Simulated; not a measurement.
Input (RI-MP2/aug-cc-pVQZ): A basis named .json is the Basis Set Exchange file of that set.

Input:
```yaml
crystal:
  periodic: [false, false, false]
  atoms:
    - {symbol: As, position_ang: [-0.00000000, -0.00000000, -1.10258261]}
    - {symbol: As, position_ang: [0.00000000, 0.00000000, 1.10258261]}
basis:
  gaussian:
    orbitals: aug-cc-pVQZ
    fitting: {mean_field: def2-universal-jkfit, correlation: aug-cc-pVQZ-RIFIT.json}
total_charge: -1
magnetization: {spin_polarized: true, initial_magnetization: 1}
correlation: {method: mp2, electrons: outside_noble_gas}
```

End of the output:

```
524 factors; integrals over basis functions are off by at most 1.0e2 eV
mean field: 0.74 GiB planned
mean field evaluation 1: about -121593.6854 eV, gradient 1.0e1 eV
mean field evaluation 2: about -121594.3860 eV, gradient 7.0e0 eV
mean field evaluation 4: about -121594.6069 eV, gradient 5.9e-1 eV
mean field evaluation 8: about -121594.6151 eV, gradient 1.8e-2 eV
mean field evaluation 16: about -121594.6151 eV, gradient 4.5e-6 eV
mean field evaluation 32: about -121594.8637 eV, gradient 4.9e-2 eV
mean field evaluation 64: about -121594.8631 eV, gradient 1.9e-1 eV
mean field evaluation 96: about -121594.6139 eV, gradient 2.0e-1 eV
mean field -121594.86380757 eV, -4468.5288249693 hartree, gradient 1.3e-6 eV, S^2 1.336542; 14 other end points of the search recorded, 0 dependent functions left out
28 core orbitals not correlated
reference -121594.86380757 eV, -4468.5288249693 hartree; 6, 5 occupied and 152, 153 virtual orbitals, 524 factors
second order -6.77521033 eV of doubles, -0.00000000 eV of singles
Total energy: -121601.63901790 eV, -4468.7778093567 hartree
```

The determinant is spin-contaminated: <S^2> is 1.34 against 0.75 for a pure state.
